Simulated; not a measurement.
`B[O][AlH][CH2]S` + `C[O][Al]([F])[SH]` → `BC[O][Al]([F])[SH]` + `[OH][AlH][CH2]S`  (formal exchange of groups at a B–O bond)

Computed with an electronic-structure code on PBE0-D4/def2-TZVP structures; ΔE is electronic, products minus reactants. CCSD(T)/CBS is the MP2 limit (def2-TZVPP, def2-QZVPP) plus CCSD(T) − MP2 in def2-TZVPP, frozen cores. This one scheme is used for every species. DFT in def2-TZVPP. B3LYP here is the variant with VWN-RPA as its local correlation; programs differ in this. Each species was taken in one conformer, which may not be the lowest.

```
             level  ΔE (kJ/mol)  difference from CCSD(T)/CBS
            PBE-D4        132.1                         -7.1
         r2SCAN-D4        137.6                         -1.6
           PBE0-D4        135.4                         -3.8
          B3LYP-D4        144.1                          4.9
           ωB97X-V        137.7                         -1.5
            B2PLYP        145.5                          6.3
               PBE        133.4                         -5.8
            r2SCAN        137.8                         -1.4
              PBE0        136.3                         -2.9
             B3LYP        146.2                          7.0
     HF/def2-TZVPP        157.4                         18.2
    MP2/def2-TZVPP        142.2                          3.0
SCS-MP2/def2-TZVPP        145.7                          6.5
    MP2/def2-QZVPP        141.3                          2.1
SCS-MP2/def2-QZVPP        144.8                          5.6
      HF/CBS(def2)        158.4                         19.2
       CCSD(T)/CBS        139.2                            0
```

Largest T1 diagnostic among the species: 0.013.

In def2-TZVPP, CCSD(T) changes the Hartree–Fock value by −16.0 kJ/mol (the triples alone add −1.6 kJ/mol) and MP2 changes it by −15.2 kJ/mol.

CCSD(T)/CBS has its own doubt, a few kJ/mol and more with outer-core shells, so smaller differences from it don't rank the levels.

Wall-clock times of runs on species here (9 to 11 atoms): PBE-D4/def2-TZVPP single point (4 runs), 2.2 to 3.4 s each on 2 to 4 threads; B3LYP-D4/def2-TZVPP single point (4 runs), 4.3 to 6.5 s each on 2 to 4 threads; MP2/def2-QZVPP single point (3 runs), 18 to 28 s each on 2 to 4 threads; PBE0-D4/def2-TZVP vibrational analysis, 2.5 min on 2 threads. They ran on various AMD EPYC and Arm Neoverse processors. The hosts were shared, so the times are rough. The program was a development build.
